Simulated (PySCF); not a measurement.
Dipole response of At (astatine, neutral)

[Xe] 4f14 5d10 6s2 6p5, 2P determinant. Computed with PySCF 2.14 in def2-QZVPPD with the def2 core potential (60 electrons) (8s7p5d4f1g, 91 functions), with a scalar-relativistic core potential. Coupled (time-dependent) response in atomic units; α is the mean over directions.

| method | mean α (bohr³) | α xx, yy, zz | C₆ (like pair) | S(−4) |
| --- | --- | --- | --- | --- |
| CAM-B3LYP | 39.58 | 35.47, 41.64, 41.64 | 485.9 | 323.3 |

S(−4) is the Cauchy moment in α(ω) = α(0) + S(−4) ω² + …

Reference α: 42 ± 4 bohr³ (recommended; Schwerdtfeger and Nagle, table of static dipole polarizabilities (2023 update)). Published C₆: 351.0 (Gould and Bucko (2016)).

Spin-orbit coupling is absent.

α(iu) at CAM-B3LYP:

| u (hartree) | α(iu) (bohr³) |
| --- | --- |
| 0 | 39.58 |
| 0.0500 | 38.80 |
| 0.100 | 36.68 |
| 0.200 | 30.57 |
| 0.300 | 24.54 |
| 0.500 | 15.98 |
| 0.750 | 10.21 |
| 1.00 | 7.154 |
| 1.50 | 4.232 |
| 2.00 | 2.889 |
| 3.00 | 1.647 |
| 5.00 | 0.7538 |

A single London oscillator, α(iu) = α/(1 + u²/ω²), gives C₆ = (3/4) ω α². Matching the computed C₆ needs ω = 4 × 485.9 / (3 × 39.58²) = 0.414 hartree.

The components differ because the open shell of this determinant is not spherical; for a pure term their mean is the scalar polarisability.

Energies and moments cover only the electrons outside the core potential. Spin-orbit coupling, absent here, splits the open shell strongly.
